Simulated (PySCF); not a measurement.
Molfile (atoms numbered from 1):
```
C2H7N3Si
     RDKit          3D

 13 12  0  0  0  0  0  0  0  0999 V2000
   -1.9567    0.1362   -0.1512 C   0  0  0  0  0  0  0  0  0  0  0  0
   -0.6084    0.5633   -0.4421 N   0  0  0  0  0  0  0  0  0  0  0  0
    0.7616    0.0969    0.4764 Si  0  0  2  0  0  4  0  0  0  0  0  0
    2.1079    0.6912   -0.4122 N   0  0  0  0  0  0  0  0  0  0  0  0
    0.5969   -1.7732    0.5627 C   0  0  0  0  0  0  0  0  0  0  0  0
    0.5151   -2.9147    0.6184 N   0  0  0  0  0  0  0  0  0  0  0  0
   -1.9308   -0.8903    0.2094 H   0  0  0  0  0  0  0  0  0  0  0  0
   -2.5631    0.1707   -1.0580 H   0  0  0  0  0  0  0  0  0  0  0  0
   -2.4397    0.7577    0.6113 H   0  0  0  0  0  0  0  0  0  0  0  0
   -0.5850    1.4787   -0.8659 H   0  0  0  0  0  0  0  0  0  0  0  0
    0.9303    0.5616    1.8576 H   0  0  0  0  0  0  0  0  0  0  0  0
    2.1410    0.5363   -1.4068 H   0  0  0  0  0  0  0  0  0  0  0  0
    3.0265    0.5859   -0.0172 H   0  0  0  0  0  0  0  0  0  0  0  0
  1  2  1  0
  2  3  1  0
  3  4  1  0
  3  5  1  0
  5  6  3  0
  1  7  1  0
  1  8  1  0
  1  9  1  0
  2 10  1  0
  3 11  1  1
  4 12  1  0
  4 13  1  0
M  END
```

Method: shielding tensors at PBE0/pcSseg-1 (GIAO), GFN2-xTB geometry, in PySCF 2.14.0 with density-fitted response routines (gas phase, one computed conformer, relativity neglected, one averaged value for each set of equivalent atoms).

Shifts are taken against calculated references (same method and geometry level): 13C (σref 186.93) and 1H (σref 31.72) and 29Si (σref 349.16) vs TMS; 15N (σref 267.73) vs NH3.

```json
{"atoms": "C5", "nucleus": "13C", "count": "1", "Hirshfeld charge": "-0.04", "δ (ppm)": "127.2"}
{"atoms": "H10", "nucleus": "1H", "count": "1", "Hirshfeld charge": "0.12", "δ (ppm)": "0.30"}
{"atoms": "N2", "nucleus": "15N", "count": "1", "Hirshfeld charge": "-0.24", "δ (ppm)": "22.1"}
{"atoms": "N4", "nucleus": "15N", "count": "1", "Hirshfeld charge": "-0.31", "δ (ppm)": "?"}
{"atoms": "C1", "nucleus": "13C", "count": "1", "Hirshfeld charge": "-0.07", "δ (ppm)": "29.7"}
{"atoms": "Si3", "nucleus": "29Si", "count": "1", "Hirshfeld charge": "0.45", "δ (ppm)": "-52.3"}
{"atoms": "H7/H8/H9", "nucleus": "1H", "count": "3", "Hirshfeld charge": "0.04", "δ (ppm)": "?"}
{"atoms": "H11", "nucleus": "1H", "count": "1", "Hirshfeld charge": "-0.08", "δ (ppm)": "?"}
{"atoms": "N6", "nucleus": "15N", "count": "1", "Hirshfeld charge": "-0.21", "δ (ppm)": "350.1"}
{"atoms": "H12/H13", "nucleus": "1H", "count": "2", "Hirshfeld charge": "0.12", "δ (ppm)": "0.69"}
```

**Question.** Complete the table.

**Answer.** 
- H11: 4.95 ppm, hydrogen on a silicon bonded to C, 2 N
- H7/H8/H9: 2.91 ppm, hydrogen on a methyl carbon bonded to N; its carbon carries N, which withdraws density
- N4: 20.4 ppm, nitrogen bonded to Si, 2 H

The OH or NH signal is concentration- and solvent-dependent in practice; the value given is the gas-phase one. Shifts are as computed. Against solution values, carbons near 30 ppm lie about +3 ppm off and those near 130 ppm about +5 ppm. Of 1211 compounds with measured shifts, 218 miss one by over three times the rms of a fit or turn the order of signals round; such compounds aren't used in these exercises. Experimental scales use liquid or dissolved standards, which lie at an offset from isolated NH3 (liquid NH3: subtract about 20 ppm). Unscaled 15N shifts of sp2 nitrogen come out 20 to 40 ppm too high even then.

Time and hardware: the PBE0/pcSseg-1 NMR shielding run behind this (13 atoms in its input) took 14 s (wall time) on one thread (processor not recorded).
